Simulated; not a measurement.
Reactions of `O=C[Se][GeH3]`.

Calculated with an electronic-structure code (gas phase, PBE0-D4/def2-TZVP geometries, no zero-point term in ΔE). CBS: MP2 limit from def2 TZ/QZ plus the TZ coupled-cluster correction, frozen cores. This one scheme is used for every species. Functionals use def2-TZVPP. B3LYP here is the variant with VWN-RPA as its local correlation; programs differ in this. For Ge, Se outer-core shells are correlated without core-valence functions, which leaves a few kJ/mol of doubt a bond. Scalar relativity is left out up to krypton. One conformer a species, not always the lowest.

| reaction | B3LYP-D4 (kJ/mol) | CCSD/CBS(def2) (kJ/mol) | ωB97M-V (kJ/mol) |
| --- | --- | --- | --- |
| `O=C[Se][GeH3]` + ethanol → `CCOC=O` + `[GeH3][SeH]` | -40 | -43 | -48 |
| `O=C[Se][GeH3]` + `NCS` → `SC[NH][GeH3]` + `O=C[SeH]` | 54 | 57 | 57 |
| `O=C[Se][GeH3]` + `N=CF` → `N=[C](F)[GeH3]` + `O=C[SeH]` | 84 | 87 | 84 |
| `O=C[Se][GeH3]` + `OC#C[SiH3]` → `[SiH3]C#C[O][GeH3]` + `O=C[SeH]` | 20 | 26 | 25 |
| `O=C[Se][GeH3]` + `F[SiH2][AlH2]` → `F[SiH]([AlH2])[GeH3]` + `O=C[SeH]` | 46 | 50 | 49 |
| `O=C[Se][GeH3]` + `O=C(S)[NH][GeH3]` → `O=C[Se]C(=O)S` + `[GeH3][NH][GeH3]` | 130 | 133 | 137 |
| `O=C[Se][GeH3]` + `OC1BN1` → `OC1N[B]1[GeH3]` + `O=C[SeH]` | 60 | 58 | 61 |

(1) Give the CCSD(T)/CBS values in the same order. (An estimate is asked.)

Largest T1 diagnostic: 0.017, for `O=C[Se]C(=O)S`.

Results:

(1) The calculation gave: -40, 57, 86, 27, 50, 128, 57 kJ/mol.

Wall-clock times of runs on species here (5 to 11 atoms): PBE0-D4/def2-TZVPP single point (18 runs), 0.75 to 6 s each; B97M-V/def2-TZVPP single point (13 runs), 2.3 to 14 s each; PBE0-D4/def2-TZVP relaxation (18 runs), 7 s to 1.7 min each; CCSD(T)/def2-TZVPP single point (18 runs), 5.5 s to 6.2 min each. They ran on 2 to 4 threads of various Arm Neoverse and Intel Xeon processors (where recorded). Some hosts were shared with other jobs. The program was a development build.
